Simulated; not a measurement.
Gas-phase electronic energies from the program, PBE0-D4/def2-TZVP geometries. CBS: MP2 limit from def2 TZ/QZ plus the TZ coupled-cluster correction, frozen cores. Functionals use def2-TZVPP. One conformer a species, not always the lowest.

`CNC(=O)[SiH2]Cl` + `CCO` → `CCO[SiH2]Cl` + `CNC=O`  (ligand exchange at the Si–C bond)

```
             level  ΔE (kcal/mol)
           ωB97M-V          -27.2
     HF/def2-TZVPP          -33.0
    MP2/def2-TZVPP          -28.1
SCS-MP2/def2-TZVPP          -28.8
CCSD(T)/def2-TZVPP          -27.4
    MP2/def2-QZVPP          -28.1
SCS-MP2/def2-QZVPP          -28.7
     MP2/CBS(def2)          -27.8
```

What does CCSD(T)/CBS give? (An estimate is asked.)

Computed: -27.0 kcal/mol. The listed levels differ from it by -0.2, -6.0, -1.1, -1.8, -0.4, -1.1, -1.7, -0.8 kcal/mol.

Largest T1 diagnostic among the species: 0.015.

In def2-TZVPP, CCSD(T) changes the Hartree–Fock value by +5.7 kcal/mol (the triples alone add +1.1 kcal/mol) and MP2 changes it by +4.9 kcal/mol. From PBE to PBE0 (25 % exact exchange), in def2-TZVPP and without D4, ΔE moves by −2.0 kcal/mol.

CCSD(T)/CBS has its own doubt, a few kJ/mol and more with outer-core shells, so smaller differences from it don't rank the levels.

Wall times of runs on species here: PBE0-D4/def2-TZVP vibrational analysis (3 runs), 63 s to 5.1 min each. They ran on 2 to 4 threads of Arm Neoverse N1 or Arm Neoverse V1 (where recorded). Some shared hosts; development build.
